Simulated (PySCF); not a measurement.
Al2(mu-NH2)2(H)4 (Al2H8N2), SMILES [AlH2][NH2].[NH2][AlH2] (of the two monomers; the molecule is their bridged dimer), neutral, multiplicity 1. Atoms are numbered in the order given.

```xyz
12

Al     0.0000     0.0000    -1.4227
Al     0.0000     0.0000     1.4227
N      0.0000    -1.3629     0.0000
H      0.8169    -1.9749     0.0000
H     -0.8169    -1.9749     0.0000
H     -1.4053     0.0000    -2.1772
H      1.4053     0.0000    -2.1772
N      0.0000     1.3629     0.0000
H      0.8169     1.9749     0.0000
H     -0.8169     1.9749     0.0000
H     -1.4053     0.0000     2.1772
H      1.4053     0.0000     2.1772
```
Charge 0, spin multiplicity 1.

Geometry optimised at PBE0-D3(BJ)/def2-SVP. The isomer is the one that the SMILES or the coordinates give; other isomers of the formula were not compared.

Computed with PBE0-D3(BJ)/def2-SVP run with PySCF.

Frequencies are harmonic and unscaled.

Computed normal modes with their intensities:
```csv
mode,ν (cm⁻¹),IR (km/mol),moving atoms (share of kinetic energy)
1,95,27.6,"H 47 %, N 34 %, Al 19 %"
2,341,0.0,"Al 73 %, N 16 %, H 11 %"
3,364,0.0,"H 91 %, Al 9 %"
4,397,25.2,H 96 %
5,437,0.0,H 100 %
6,453,0.0,H 99 %
7,464,0.0,"N 50 %, Al 42 %, H 8 %"
8,530,0.8,"N 49 %, H 30 %, Al 21 %"
9,533,50.9,"N 44 %, Al 33 %, H 23 %"
10,600,0.0,"N 72 %, Al 17 %, H 11 %"
11,630,0.0,"H 75 %, N 25 %"
12,641,0.0,H 96 %
13,729,326.9,H 95 %
14,744,209.5,"H 61 %, N 26 %, Al 12 %"
15,760,624.1,"H 74 %, Al 19 %"
16,766,0.0,"H 91 %, Al 8 %"
17,808,0.0,H 100 %
18,848,0.0,H 93 %
19,852,0.0,"H 77 %, N 21 %"
20,855,616.3,"H 75 %, N 22 %"
21,1547,94.1,"H 91 %, N 9 %"
22,1558,0.0,H 93 %
23,1904,272.1,H 99 %
24,1907,0.0,H 95 %
25,1911,581.1,H 95 %
26,1915,0.0,H 98 %
27,3540,0.0,H 95 %
28,3541,73.6,H 95 %
29,3617,78.4,"H 92 %, N 8 %"
30,3617,0.1,"H 92 %, N 8 %"
```
